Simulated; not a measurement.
Consider the redistribution: `[OH][Ta]([OH])([OH])([OH])[Cl]` + `[CH3][Hf]12345678([Cl])([C@H]9[C@@H]1[C@@H]2[C@@H]3[C@H]94)[C@H]1[C@@H]5[C@@H]6[C@@H]7[C@H]18` → `[OH][Ta]([OH])([OH])([Cl])[Cl]` + `[CH3][Hf]12345678([OH])([C@H]9[C@@H]1[C@@H]2[C@@H]3[C@H]94)[C@H]1[C@@H]5[C@@H]6[C@@H]7[C@H]18`.

Gas-phase electronic energies from the program, PBE0-D4/def2-TZVP geometries. CCSD(T)/CBS is the MP2 limit (def2-TZVPP, def2-QZVPP) plus CCSD(T) − MP2 in def2-TZVPP, frozen cores. Functionals use def2-TZVPP. Elements past krypton have def2 core potentials. For Hf, Ta outer-core shells are correlated without core-valence functions, which leaves a few kJ/mol of doubt a bond. One conformer a species, not always the lowest.

`[OH][Ta]([OH])([OH])([OH])[Cl]`:

Cartesian coordinates in Å:
```
O 1.066 -0.546 1.469
Ta -0.032 -0.118 -0.022
O -0.530 -1.877 -0.346
O 0.767 0.128 -1.729
O -1.811 0.487 0.272
Cl 0.622 2.204 0.406
H 1.538 0.134 1.956
H -0.791 -2.779 -0.512
H 1.170 0.963 -1.978
H -1.999 1.404 0.483
```

`[CH3][Hf]12345678([Cl])([C@H]9[C@@H]1[C@@H]2[C@@H]3[C@H]94)[C@H]1[C@@H]5[C@@H]6[C@@H]7[C@H]18`:

Cartesian coordinates in Å:
```
C 1.624 -0.991 -1.351
Hf -0.225 -0.072 -0.433
Cl -1.662 -0.251 -2.360
C 0.323 2.214 -1.367
C 1.426 1.842 -0.576
C 0.997 1.767 0.766
C -0.374 2.114 0.804
C -0.789 2.387 -0.513
C -1.599 -0.760 1.542
C -0.248 -0.996 1.899
C 0.239 -2.039 1.088
C -0.807 -2.452 0.234
C -1.943 -1.674 0.526
H 1.885 -0.450 -2.267
H 1.426 -2.031 -1.630
H 2.511 -0.990 -0.709
H 0.314 2.314 -2.441
H 2.421 1.631 -0.933
H 1.613 1.510 1.614
H -0.991 2.167 1.688
H -1.789 2.649 -0.825
H -2.260 -0.033 1.990
H 0.306 -0.474 2.664
H 1.239 -2.443 1.104
H -0.740 -3.209 -0.533
H -2.894 -1.731 0.019
```

`[OH][Ta]([OH])([OH])([Cl])[Cl]`:

```xyz
9

O    -0.814   -1.189    1.061
Ta    0.242    0.022    0.056
O    -0.276    1.450    1.120
O    -0.431    0.866   -1.502
Cl    0.728   -1.850   -1.374
Cl    2.488    0.225    0.555
H    -0.916   -2.099    0.769
H    -0.570    2.184    1.653
H    -0.451    0.391   -2.338
```

`[CH3][Hf]12345678([OH])([C@H]9[C@@H]1[C@@H]2[C@@H]3[C@H]94)[C@H]1[C@@H]5[C@@H]6[C@@H]7[C@H]18`:

Cartesian coordinates in Å:
```
C -1.300 1.836 -0.638
Hf -0.028 -0.030 -0.397
O 0.140 -0.499 -2.308
C -2.276 -0.692 0.602
C -2.071 -1.521 -0.521
C -0.980 -2.368 -0.245
C -0.504 -2.059 1.045
C -1.309 -1.023 1.571
C 2.500 0.249 -0.564
C 2.224 -0.350 0.682
C 1.546 0.603 1.480
C 1.385 1.773 0.716
C 1.971 1.552 -0.550
H -1.631 2.289 0.302
H -2.198 1.599 -1.218
H -0.751 2.607 -1.191
H 0.778 -0.166 -2.936
H -3.033 0.070 0.697
H -2.621 -1.483 -1.450
H -0.557 -3.094 -0.923
H 0.319 -2.542 1.551
H -1.204 -0.566 2.544
H 3.001 -0.229 -1.393
H 2.513 -1.346 0.984
H 1.210 0.456 2.495
H 0.889 2.677 1.033
H 1.990 2.257 -1.368
```

```json
{"species": "`[OH][Ta]([OH])([OH])([OH])[Cl]`", "PBE-QIDH energy (Eh)": "-820.28554"}
{"species": "`[CH3][Hf]12345678([Cl])([C@H]9[C@@H]1[C@@H]2[C@@H]3[C@H]94)[C@H]1[C@@H]5[C@@H]6[C@@H]7[C@H]18`", "PBE-QIDH energy (Eh)": "-934.64635"}
{"species": "`[OH][Ta]([OH])([OH])([Cl])[Cl]`", "PBE-QIDH energy (Eh)": "-1204.50192"}
{"species": "`[CH3][Hf]12345678([OH])([C@H]9[C@@H]1[C@@H]2[C@@H]3[C@H]94)[C@H]1[C@@H]5[C@@H]6[C@@H]7[C@H]18`", "PBE-QIDH energy (Eh)": "-550.41107"}
```

Problem. Work out ΔE.

Solution. ΔE = (-1204.50192) + (-550.41107) − (-820.28554) − (-934.64635) = 0.01890 Eh = +11.9 kcal/mol. CCSD(T)/CBS gives +11.5 kcal/mol.

Largest T1 diagnostic among the species: 0.018.

The D4 term adds +0.8 kcal/mol with B3LYP and +0.5 kcal/mol with PBE0; it sums over pairs of atoms, weighted by their polarisabilities, and B3LYP, whose exchange is more repulsive, gets the larger term. From PBE to PBE0 (25 % exact exchange), in def2-TZVPP and without D4, ΔE moves by +2.0 kcal/mol. In def2-TZVPP, CCSD(T) changes the Hartree–Fock value by −2.6 kcal/mol (the triples alone add −0.6 kcal/mol) and MP2 changes it by −1.8 kcal/mol.

B3LYP here is the variant with VWN-RPA as its local correlation; programs differ in this.

Wall-clock times of runs on species here (9 to 27 atoms): PBE0-D4/def2-TZVPP single point (4 runs), 2.6 to 7 s each on 4 to 11 threads, plus one NVIDIA H100 GPU for 2 of the runs; MP2/def2-QZVPP single point (4 runs), 8 to 30 s each on 4 to 11 threads, plus one NVIDIA H100 GPU for 2 of the runs; PBE0-D4/def2-TZVP relaxation (4 runs), 36 to 87 s each on 4 to 11 threads, plus one NVIDIA H100 GPU for 2 of the runs; PBE0-D4/def2-TZVP vibrational analysis (2 runs), 2.1 to 3.2 min each on 4 to 8 threads; CCSD(T)/def2-TZVPP single point (4 runs), 1.7 to 13 min each on 4 to 11 threads, plus one NVIDIA H100 GPU for 2 of the runs. They ran on various AMD EPYC and Arm Neoverse processors. The hosts were shared, so the times are rough. The program was a development build.
